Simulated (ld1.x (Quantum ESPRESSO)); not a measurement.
# U: excitation energies, all-electron against TM semilocal

* Element: uranium (U)
* Generator: ld1.x (Quantum ESPRESSO) 7.5
* Type: norm-conserving Troullier–Martins (semilocal form)
* Functional: PBE
* Relativity: scalar-relativistic
* Frozen core: [Xe] 4f14 5d10
* Valence charge: 14
* Reference configuration: 5f2.5 6s2 6p6 6d1.5 7s2 7p0
* Partial waves: 6s (bound): rc 1.80 bohr; 6p (bound): rc 2.40 bohr; 6d (bound): rc 3.65 bohr; 5f (bound): rc 1.40 bohr
* Local potential: the f channel
* Core correction: none

Occupied shells without a wave of their own: 7s. They enter only through the test configuration that unscreens the potential.

Energies are relative to the spin-unpolarised reference configuration 5f2.5 6s2 6p6 6d1.5 7s2 7p0; without spin polarisation the order of configurations can differ from experiment. Not all tests gave a result: 3 of 7 tests not solved or not reliable. Left out of the table: 5f3 6s2 6p6 6d1 7s2 7p0 (solver errors, printed error -19.2 eV); 5f4 6s2 6p6 6d0 7s1 7p0 (solver errors, printed error -11.5 eV); 5f3 6s2 6p6 6d1 7s0 7p1 (solver errors, printed error -2.6 eV). The frozen-core shift is the all-electron ΔE with the core orbitals held at their reference shape minus the fully relaxed ΔE.

```tsv
valence configuration	charge	ΔE all-electron (eV)	error AE − PS (meV)	frozen-core shift (meV)
5f3 6s2 6p6 6d1 7s1 7p0	+1	5.908	-232	+44
5f3 6s2 6p6 6d1 7s0 7p0	+2	17.956	-558	+50
5f3 6s2 6p5 6d1 7s2 7p0	+1	26.790	-75	+69
```

Problem. What are ΔE and the potential's error for 5f2 6s2 6p6 6d1 7s2 7p0?

Solution. ΔE = 7.699 eV all-electron; the error (AE − PS) is +55 meV.

The 7s level has no wave, so the channel is fitted at the deeper level alone: the likely source of the large errors. A variational frozen-core shift is positive and of second order in the change. This column holds negative values, so the frozen-core run of ld1.x carries numerical noise or an error of first order here, and the column gives no more than the rough size of the effect.

The calculation behind this took 3.2 s of wall time on one thread (processor not recorded).
